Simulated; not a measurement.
Gas-phase reaction in SMILES: [O]=[Ti]=[O] -> [O]=[Ti]=[O] as triplet, charge 0
Structures are relaxed separately at B3LYP-D3(BJ)/def2-TZVP. Frequencies are from the program. Unstable Hartree-Fock reference: [O]=[Ti]=[O] as triplet, charge 0. Markedly spin-contaminated UHF reference, which strains HF, MP2 and, less, CCSD(T): [O]=[Ti]=[O] as triplet, charge 0. High T1 diagnostic, so coupled cluster is less sure: [O]=[Ti]=[O], [O]=[Ti]=[O] as triplet, charge 0. The singlet is the lower state at every level below; the triplet is an excited state.

Quantity: adiabatic triplet-singlet gap (0 K, with B3LYP-D3(BJ) harmonic zero-point energies), in kcal/mol. Correlated levels leave the core frozen unless marked. Open shells are spin-unrestricted. No spin-orbit coupling. The frozen core is the preceding noble-gas configuration, with the filled d and f shells of earlier blocks. No relativistic terms. 

| level | program | adiabatic triplet-singlet gap (kcal/mol) |
|---|---|---|
| BLYP-D3(BJ)/def2-TZVPD | unnamed code + dftd3 | 53.7 |
| B3LYP-D3(BJ)/def2-TZVPD | unnamed code + dftd3 | 48.8 |
| B3LYP-D4/def2-TZVPD | unnamed code + dftd4 | 48.8 |
| CAM-B3LYP-D4/def2-TZVPD | unnamed code + dftd4 | 49.0 |
| B2PLYP-D3(BJ)/def2-TZVPD | unnamed code + dftd3 | 62.7 |
| CCSD(T)/def2-SVP | unnamed code | 56.6 |
